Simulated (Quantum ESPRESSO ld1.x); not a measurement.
Pu77+, 17 electrons, occupied as [Ne] 3s2 3p5. Method: Dirac Kohn-Sham, relativistic LDA (MacDonald-Vosko exchange, VWN5 correlation), spin-unpolarised, spherical densities, point nucleus; open shells fill j = l - 1/2 first; computed with ld1.x of Quantum ESPRESSO 7.5.

Radial electron density D(r) = 4 pi r^2 rho(r):

```
   r/bohr * D(r) (the largest magnitude, 164, reaches the edge; | marks zero)
 0.001406 |            *
  0.00156 |              *
 0.001744 |                *
 0.001936 |                  *
 0.002165 |                    *
 0.002402 |                       *
 0.002666 |                         *
 0.002982 |                            *
 0.003308 |                               *
   0.0037 |                                  *
 0.004106 |                                     *
 0.004593 |                                       *
 0.005096 |                                          *
 0.005655 |                                            *
 0.006325 |                                              *
 0.007018 |                                               *
  0.00785 |                                                *
  0.00871 |                                                *
 0.009742 |                                               *
  0.01081 |                                              *
  0.01199 |                                             *
  0.01342 |                                            *
  0.01489 |                                          *
  0.01665 |                                         *
  0.01848 |                                         *
  0.02067 |                                          *
  0.02293 |                                           *
  0.02544 |                                              *
  0.02846 |                                                 *
  0.03158 |                                                    *
  0.03532 |                                                      *
  0.03919 |                                                      *
  0.04384 |                                                    *
  0.04864 |                                                *
  0.05397 |                                           *
  0.06037 |                                   *
  0.06698 |                             *
  0.07492 |                        *
  0.08313 |                     *
  0.09299 |                    *
   0.1032 |                     *
   0.1145 |                      *
   0.1281 |                      *
   0.1421 |                    *
   0.1589 |                *
   0.1763 |           *
   0.1972 |       *
   0.2189 |   *
   0.2429 | *
   0.2716 |*
   0.3014 *
   0.3371 *
   0.3741 *
   0.4184 *
   0.4643 *
```

D(r) has 3 maxima, at r = 0.00844, 0.0380, 0.119 bohr, and minima at 0.0182, 0.0915 bohr, inside which lie 2.13, 10.60 electrons.

The calculation behind this took 0.72 s (wall time) on one thread (processor not recorded).
